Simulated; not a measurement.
The numbers below are computed, except where a source is named.
All-electron atom: the chlorine ion Cl6+ in [He] 2s1 2p6 3s2 (not the ground configuration). Code: a radial shooting solver on a logarithmic mesh with Libxc functionals. Model: Dirac Kohn-Sham, relativistic LDA (MacDonald-Vosko exchange, VWN5 correlation), spin-unpolarised, spherical densities, finite nucleus; Fermi nuclear charge, rms radius 3.3654 fm.

Unscreened Slater integrals over Kohn-Sham orbitals (cm^-1). Large and small components are both included.

\begin{tabular}{lr}
integral & value \\ \hline
F0(3s1/2,3s1/2) & 161110 \\
F0(3s1/2,2p3/2) & 211990 \\
G1(3s1/2,2p3/2) & 19529 \\
F0(3s1/2,2p1/2) & 212140 \\
G1(3s1/2,2p1/2) & 19537 \\
F0(3s1/2,2s1/2) & 209090 \\
G0(3s1/2,2s1/2) & 15566 \\
F0(2p3/2,2p3/2) & 510640 \\
F2(2p3/2,2p3/2) & 238550 \\
F0(2p3/2,2p1/2) & 512060 \\
G2(2p3/2,2p1/2) & 238600 \\
F0(2p3/2,2s1/2) & 478320 \\
G1(2p3/2,2s1/2) & 280950 \\
F0(2p1/2,2p1/2) & 513500 \\
F0(2p1/2,2s1/2) & 479420 \\
G1(2p1/2,2s1/2) & 280750 \\
F0(2s1/2,2s1/2) & 457020 \\
\end{tabular}

Run time: the run behind this needed 0.07 s (wall time) on one thread (processor not recorded).
